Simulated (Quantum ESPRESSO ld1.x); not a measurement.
Species: Cf57+. Configuration: [Kr] 4d5.

All-electron calculation, scalar-relativistic Kohn-Sham, revPBE, spin-unpolarised, spherical densities, point nucleus. Program: ld1.x of Quantum ESPRESSO 7.5.

Energy parts (eV):
part                      energy
total                  -828133.2
kinetic                1020051.4
electron-nucleus      -1992805.4
Hartree                 155509.6
exchange-correlation    -10888.8

Orbitals (lengths in bohr, moments of r in powers of bohr; r(max) is where P^2 peaks; r(90%) holds 90 % of the orbital's charge):
orbital  occ.  eigenvalue (eV)  r(90%)    r(max)
1s          2          -138990  0.0231  0.007183
2s          2         -29177.0  0.0813   0.04360
2p          6         -24211.2  0.0808   0.03806
3s          2         -9758.68   0.195    0.1235
3p          6         -8390.23   0.206    0.1277
3d         10         -7357.02   0.193    0.1045
4s          2         -4491.05   0.380    0.2637
4p          6         -3995.56   0.406    0.2804
4d          5         -3585.49   0.411    0.2758
5s          0         -2560.95   0.640    0.4744
5p          0         -2338.12   0.680    0.5054

The highest occupied level is 4d at -3585.5 eV. The density falls to 0.001 e/bohr^3 at r = 0.79 bohr. Summed over all electrons, <r^2> = 1.550 bohr^2, which gives a Langevin (diamagnetic) susceptibility term of -1.23 x 10^-6 cm^3/mol. For comparison, the ionisation energy in NIST's Atomic Spectra Database is 3581 eV (theoretical). In exact Kohn-Sham theory the highest level is minus the ionisation energy, but local and semilocal functionals leave it too shallow, through self-interaction and a potential that decays too fast; potentials with the right tail come closer.

Run on one thread of a shared host, so times are rough (Intel(R) Xeon(R) Processor @ 2.60GHz): 0.77 s of CPU time, 0.83 s wall, 41 iterations on 2149 mesh points.

Beside tabulated values, note that spin-unpolarised runs miss the spin-polarisation part of the exchange energy of open shells, and scalar-relativistic runs lack spin-orbit coupling.
